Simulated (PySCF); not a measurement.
# Computed structure and properties of [La(ox)]+

System: [La(ox)]+ (singlet); start: template (C2v). Method: PySCF 2.14.0, RKS PBE0, La lcecp-1-SVP with ECP46, O def2-SVP, C def2-SVP; non-relativistic Hamiltonian with scalar-relativistic core potentials where named; density fitting; no spin-orbit coupling.

Input of the relaxation:

```python
mol = gto.M(atom='''
La     0.00000     0.00000    -1.28709
O      1.33000    -0.00000     0.90031
O     -1.33000     0.00000     0.90031
C      0.78000    -0.00000     2.05031
C     -0.78000     0.00000     2.05031
O      1.35000    -0.00000     3.15031
O     -1.35000     0.00000     3.15031''',
    basis={'La': 'lcecp-1-SVP', 'O': 'def2-SVP', 'C': 'def2-SVP'},
    ecp={'La': 'lcecp-1-SVP'},
    charge=1, spin=0)
mf = dft.RKS(mol, xc='PBE0')
mf.grids.atom_grid = (50, 194)  # f atoms: unpruned, at least (60, 302)
mf = mf.density_fit()  # fitting sets: La AutoAux, O def2-universal-JKFIT, C def2-universal-JKFIT
mf.conv_tol = 1e-08; mf.max_cycle = 55
mf.kernel(dm0)  # dm0: converged density of the start geometry
# quasi-Newton relaxation in Cartesian coordinates to a largest gradient under 0.00045 Eh/bohr, steps kept in the point group
```

Run from Python with OMP_NUM_THREADS=2; the lines above give its settings. Where DIIS fails, smearing, a level shift and second-order steps follow.
It took 37 s on 2 threads of Arm Neoverse V2 (shared host), from the converged density of the start.

Course of the relaxation:

```json
{"step": "0", "energy above end (eV)": "2.7540", "largest force component within the symmetry (eV/Å)": "6.330"}
{"step": "1", "energy above end (eV)": "1.3383", "largest force component within the symmetry (eV/Å)": "6.077"}
{"step": "2", "energy above end (eV)": "0.1351", "largest force component within the symmetry (eV/Å)": "2.150"}
{"step": "3", "energy above end (eV)": "0.0324", "largest force component within the symmetry (eV/Å)": "0.835"}
{"step": "4", "energy above end (eV)": "0.0027", "largest force component within the symmetry (eV/Å)": "0.177"}
{"step": "5", "energy above end (eV)": "0.0002", "largest force component within the symmetry (eV/Å)": "0.079"}
{"step": "6", "energy above end (eV)": "0.0000", "largest force component within the symmetry (eV/Å)": "0.021"}
{"step": "7", "energy above end (eV)": "0.0000", "largest force component within the symmetry (eV/Å)": "0.005"}
```

Relaxed geometry (C2v):

```xyz
7

La    0.0000    0.0000   -0.9028
O     1.2611    0.0000    0.7886
O    -1.2611    0.0000    0.7886
C     0.7849    0.0000    2.0706
C    -0.7849    0.0000    2.0706
O     1.4411    0.0000    3.0495
O    -1.4411    0.0000    3.0495
```

| contact | Å |
| --- | --- |
| La1–O2 (ox) | 2.110 |

On the finer grid (75, 302):

```
HOMO                                                          : -11.80 eV
LUMO                                                          : -7.54 eV
Dipole about the centre of mass                               : 12.62 D
Set of Mulliken populations of La1 outside the core potential : s 2.09, p 6.06, d 1.15, f 0.08
D3(BJ) dispersion energy (not in the energies)                : -0.158 eV
```

```
atom  Mulliken (e)  Löwdin (e)  spin (e)
 La1          1.62        1.40      0.00
  O2         -0.49       -0.26      0.00
  O3         -0.49       -0.26      0.00
  C4          0.27        0.09      0.00
  C5          0.27        0.09      0.00
  O6         -0.09       -0.02      0.00
  O7         -0.09       -0.02      0.00
```

The large-core potential holds the 4f shell empty.

On the grid (50, 194), as all that follows. Harmonic modes: a minimum; lowest 89 cm⁻¹ (negative: unstable), highest 1973 cm⁻¹, zero-point energy 0.712 eV.

Rigid scan of ox along the line from its metal:

| distance to the donors' midpoint (Å) | energy (eV) |
| --- | --- |
| 1.39 | 1.863 |
| 1.49 | 0.765 |
| 1.59 | 0.176 |
| 1.69 | 0.000 |
| 1.79 | 0.145 |
| 1.89 | 0.528 |
| 1.99 | 1.079 |
| 2.14 | 2.098 |

One start shape was tried, so this needn't be the lowest isomer.
